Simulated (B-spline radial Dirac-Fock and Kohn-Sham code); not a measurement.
**Pu: M4-N67N67 lines in intermediate coupling**

System: neutral plutonium in the configuration [Rn] 5f4 6d2 7s2 (not the ground configuration).

Calculated with a radial finite-basis atomic code, using relaxed Dirac-Fock hole states (ΔSCF) with Breit and QED corrections and a finite nucleus. The two-hole levels come from diagonalising the Coulomb interaction among the jj configurations; intensities are independent-particle Coulomb rates. Kinetic energies are from the vacuum level. The model has no electron correlation. Open outer shells are spectators and are not coupled to the holes.

```
kinetic energy (eV)  J  leading jj holes (weight)  leading LS term (weight)
             3030.7  0                N6N6 (0.93)                ¹S0 (0.69)
             3043.2  2                N6N6 (0.93)                ¹D2 (0.48)
             3048.5  4                N6N6 (0.99)                ³H4 (0.66)
             3051.0  1                N6N7 (1.00)                ³P1 (1.00)
             3052.6  6                N6N7 (0.97)                ¹I6 (0.95)
             3054.4  2                N6N7 (0.89)                ³P2 (0.57)
             3057.5  0                N7N7 (0.93)                ³P0 (0.69)
             3059.5  3                N6N7 (1.00)                ³F3 (1.00)
             3059.9  4                N6N7 (0.99)                ³F4 (0.36)
             3061.8  5                N6N7 (1.00)                ³H5 (1.00)
             3066.4  2                N7N7 (0.95)                ¹D2 (0.52)
             3071.9  4                N7N7 (1.00)                ³F4 (0.60)
             3073.4  6                N7N7 (0.97)                ³H6 (0.95)
```

The intensity is shared as follows: 3052.6 eV 50.9 %, 3048.5 eV 20.5 %, 3061.8 eV 11.1 %, 3059.9 eV 7.4 %, 3043.2 eV 4.4 %, 3059.5 eV 2.6 %, 3054.4 eV 1.0 %, 3030.7 eV 0.8 %, 3051.0 eV 0.5 %, 3066.4 eV 0.3 %, 3073.4 eV 0.3 %, 3071.9 eV 0.2 %, 3057.5 eV 0.0 %.

The strongest line, by its leading LS label ¹I6, lies at 3052.6 eV. The mean weight of the leading component is 0.97 in jj and 0.73 in LS coupling, so jj labels describe these levels better.
